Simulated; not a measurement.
The rutherfordium ion Rf3+, 101 electrons, occupied as [Hg] 5f14 6p5.5 7s1 6f0.5 (fractional occupations, a model configuration). Method: scalar-relativistic Kohn-Sham, PBE, spin-polarised, spherical densities, finite nucleus; open shells are filled with parallel spins first (spin-orbit coupling, left out, can overturn this in heavy ions); Fermi nuclear charge, rms radius 5.95 fm (estimated from 0.836 A^(1/3) + 0.57 fm); computed with a radial shooting solver on a logarithmic mesh with Libxc functionals.

Local quantities along the radius. ELF = 1/(1 + alpha^2) is the electron localisation function; alpha = (tau - tau_W)/tau_unif compares the Pauli kinetic energy density with that of the uniform gas (summed over spins); r v_xc is r times the local exchange-correlation potential of spin up (hartree bohr); 4 pi r^2 rho is in e/bohr; -r V(r) is the screened charge that the Kohn-Sham potential of spin up presents (atomic units). tau is taken from the large components.

r (bohr),ELF,alpha,r v_xc,4 pi r^2 rho,-r V(r)
0.0004831,1.000,0.01279,-0.1487,18.40,103.7
0.000567,1.000,0.01377,-0.1570,22.42,103.6
0.0006707,1.000,0.01500,-0.1667,27.45,103.5
0.0007871,1.000,0.01640,-0.1772,33.12,103.4
0.0009236,1.000,0.01810,-0.1892,39.77,103.3
0.001093,1.000,0.02028,-0.2037,47.88,103.2
0.001282,0.999,0.02288,-0.2196,56.76,103.0
0.001505,0.999,0.02614,-0.2374,66.79,102.8
0.00178,0.999,0.03056,-0.2582,78.48,102.6
0.002089,0.999,0.03608,-0.2800,90.56,102.3
0.002451,0.998,0.04345,-0.3035,103.3,102.1
0.0029,0.997,0.05409,-0.3297,116.8,101.7
0.003403,0.995,0.06839,-0.3555,129.3,101.3
0.004025,0.992,0.09022,-0.3831,141.0,100.8
0.004724,0.985,0.1213,-0.4088,149.9,100.3
0.005543,0.972,0.1688,-0.4332,155.7,99.70
0.006557,0.942,0.2475,-0.4563,157.7,98.97
0.007695,0.881,0.3670,-0.4752,155.5,98.18
0.00903,0.766,0.5524,-0.4907,150.0,97.28
0.01068,0.590,0.8343,-0.5038,142.6,96.19
0.01254,0.430,1.151,-0.5144,136.7,95.01
0.01471,0.344,1.381,-0.5282,135.4,93.67
0.0174,0.351,1.360,-0.5617,142.1,92.10
0.02042,0.445,1.117,-0.6239,157.2,90.43
0.02396,0.586,0.8407,-0.7042,178.1,88.56
0.02835,0.706,0.6459,-0.7858,199.8,86.37
0.03327,0.750,0.5768,-0.8468,211.7,84.03
0.03904,0.717,0.6282,-0.8831,209.2,81.45
0.04618,0.584,0.8446,-0.8933,192.9,78.47
0.05419,0.416,1.185,-0.8883,174.8,75.36
0.0636,0.349,1.366,-0.9072,168.3,72.00
0.07523,0.446,1.114,-1.010,181.0,68.24
0.08828,0.613,0.7948,-1.143,201.5,64.44
0.1044,0.698,0.6573,-1.234,208.6,60.19
0.1226,0.634,0.7596,-1.244,189.0,55.94
0.1438,0.436,1.137,-1.194,156.3,51.52
0.1701,0.328,1.432,-1.175,137.6,46.79
0.1996,0.466,1.069,-1.323,145.9,42.32
0.2343,0.659,0.7188,-1.480,158.7,37.87
0.2771,0.705,0.6472,-1.528,146.2,33.32
0.3252,0.574,0.8607,-1.434,109.2,29.20
0.3817,0.340,1.393,-1.278,74.05,25.31
0.4515,0.325,1.442,-1.254,59.27,21.52
0.5298,0.541,0.9212,-1.403,59.55,18.23
0.6218,0.642,0.7470,-1.485,57.66,15.14
0.7355,0.590,0.8338,-1.467,47.82,12.26
0.8631,0.505,0.9909,-1.403,36.00,9.978
1.013,0.470,1.061,-1.342,26.14,8.182
1.198,0.487,1.026,-1.281,18.16,6.766
1.406,0.484,1.032,-1.190,11.90,5.778
1.65,0.405,1.211,-1.059,6.954,5.059
1.952,0.261,1.683,-0.9122,3.519,4.532
2.291,0.176,2.165,-0.8035,1.780,4.199
2.71,0.176,2.163,-0.7360,0.9387,3.979
3.18,0.140,2.474,-0.6705,0.5494,3.818
3.731,0.055,4.129,-0.5941,0.3232,3.678
4.414,0.018,7.333,-0.5302,0.1825,3.573
5.18,0.008,10.89,-0.4686,0.1030,3.488
6.079,0.004,15.60,-0.4220,0.05221,3.429
7.191,0.001,26.02,-0.3970,0.02015,3.399
8.438,0.000,53.42,-0.3236,0.005782,3.324
9.903,0.000,146.3,-0.2082,0.001084,3.208
11.71,0.000,602.3,-0.1043,0.0001096,3.104

On this mesh the ELF has minima near r = 0.015, 0.064, 0.17, 0.45 bohr, which separate the shells, and maxima near 0.033 (0.75), 0.10 (0.70), 0.28 (0.70), 0.62 (0.64), 1.2 (0.49), 2.7 (0.18).

Timing: the calculation behind this took 0.5 s of wall time on one thread of Arm Neoverse N1. The host was shared with other jobs.
